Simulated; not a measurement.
cis-V(MeOH)2(malonaldehydate)2 (C₈H₁₄O₆V). The state is a doublet with charge 0. Geometry PBE-D4/def2-SVP; atoms count from 1.

```xyz
29

V    -0.112   -0.229    0.089
O    -1.343    0.939    1.479
C    -0.984    2.276    1.839
H    -1.253    0.359    2.262
H    -1.719    2.699    2.556
H    -0.999    2.872    0.908
H     0.038    2.312    2.272
O     0.543    1.628   -0.855
C     0.584    1.677   -2.290
H     1.439    1.768   -0.489
H     0.861    2.694   -2.636
H    -0.437    1.426   -2.630
H     1.287    0.922   -2.698
O    -0.857   -1.692    1.050
C    -1.903   -2.400    0.732
C    -2.710   -2.181   -0.397
C    -2.499   -1.124   -1.299
O    -1.554   -0.239   -1.199
H    -2.152   -3.224    1.433
H    -3.570   -2.846   -0.562
H    -3.201   -0.994   -2.152
O     1.269    0.214    1.387
C     2.511   -0.200    1.392
C     3.089   -0.977    0.377
C     2.380   -1.410   -0.759
O     1.118   -1.148   -0.983
H     3.132    0.128    2.253
H     4.152   -1.244    0.461
H     2.890   -2.006   -1.542
```

Single mean-field runs in def2-TZVP are fitted with def2-universal-jkfit. The charge 0 doublet is spin-contaminated (final ⟨S²⟩ up to 1.43, 0.75 for a pure state). The name describes the quartet; other states may take another shape. At PBE0-D4/def2-TZVP a quartet of charge 0 lies 0.77 eV below the doublet, each at its own geometry.

(1) Estimate the Mulliken populations from the PBE0/def2-TZVP orbitals of the program.

(2) Where does the spin sit?

(3) And the Mayer bond orders between heavy atoms (over 0.3)?

Results:

(1) 
```tsv
atom	charge (e)	spin (α − β)	d electrons
V1	0.73	1.69	3.40
O2	-0.38	-0.01	–
C3	-0.22	0.00	–
H4	0.35	0.00	–
H5	0.13	0.00	–
H6	0.15	0.00	–
H7	0.15	0.00	–
O8	-0.39	-0.01	–
C9	-0.21	0.00	–
H10	0.35	0.00	–
H11	0.13	0.00	–
H12	0.16	0.00	–
H13	0.15	0.00	–
O14	-0.41	0.00	–
C15	0.15	-0.07	–
C16	-0.26	0.02	–
C17	0.16	-0.03	–
O18	-0.43	-0.07	–
H19	0.12	0.00	–
H20	0.12	0.00	–
H21	0.11	0.00	–
O22	-0.47	-0.08	–
C23	0.07	-0.29	–
C24	-0.24	0.14	–
C25	0.07	-0.33	–
O26	-0.41	0.00	–
H27	0.10	0.02	–
H28	0.11	-0.01	–
H29	0.11	0.02	–
```
Mulliken values depend strongly on the basis.

(2) Summed by element: V 1.69, O -0.17, C -0.56, H 0.05, of 1 unpaired in all. Largest on single atoms: V1 1.69, C25 -0.33, C23 -0.29.

(3) V1–O2 0.34 (2.19 Å); V1–O8 0.32 (2.18 Å); V1–O14 0.69 (1.90 Å); V1–O18 0.60 (1.93 Å); V1–O22 0.65 (1.95 Å); V1–O26 0.82 (1.87 Å); O2–C3 0.94 (1.43 Å); O8–C9 0.92 (1.44 Å); O14–C15 1.34 (1.30 Å); C15–C16 1.39 (1.40 Å); C16–C17 1.42 (1.41 Å); C17–O18 1.40 (1.30 Å); O22–C23 1.29 (1.31 Å); C23–C24 1.43 (1.40 Å); C24–C25 1.38 (1.41 Å); C25–O26 1.24 (1.31 Å).
